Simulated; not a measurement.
Atom: Ge, net charge 0, triplet state.

Wanted: electron affinity to the quartet, in eV. Conventions: UHF or UKS for open shells; spin-orbit terms left out; six Cartesian d functions in 6-31G* and its kin unless marked 5d; each state is the SCF solution reached for its charge and spin; non-relativistic. Sets without +, aug- or the D of def2-TZVPD hold no diffuse functions, which anions need.

| species | coefficient | E at B3LYP/6-31G*, Eh | E at PBE/def2-TZVPD, Eh |
|---|---|---|---|
| charge -1, quartet | -1 | -2076.72968 | -2076.63672 |
| charge 0, triplet | +1 | -2076.69146 | -2076.60198 |

Measured values: pymatgen's periodic table; they hold spin-orbit and core effects.  Value to compare with, the measured value: 1.23 eV. 1 Eh = 27.2114 eV.

Question: Work the quantity out at each level, and compare with the measured value.

Answer: 
- B3LYP/6-31G*: the sum of coefficient times E is 0.03822 Eh, or 1.040 eV. Result: 1.04 eV. Its error against the measured value is -0.19 eV.
- PBE/def2-TZVPD: the sum of coefficient times E is 0.03474 Eh, or 0.945 eV. Result: 0.95 eV. Its error against the measured value is -0.28 eV.

The program is a quantum-chemistry and plane-wave code.
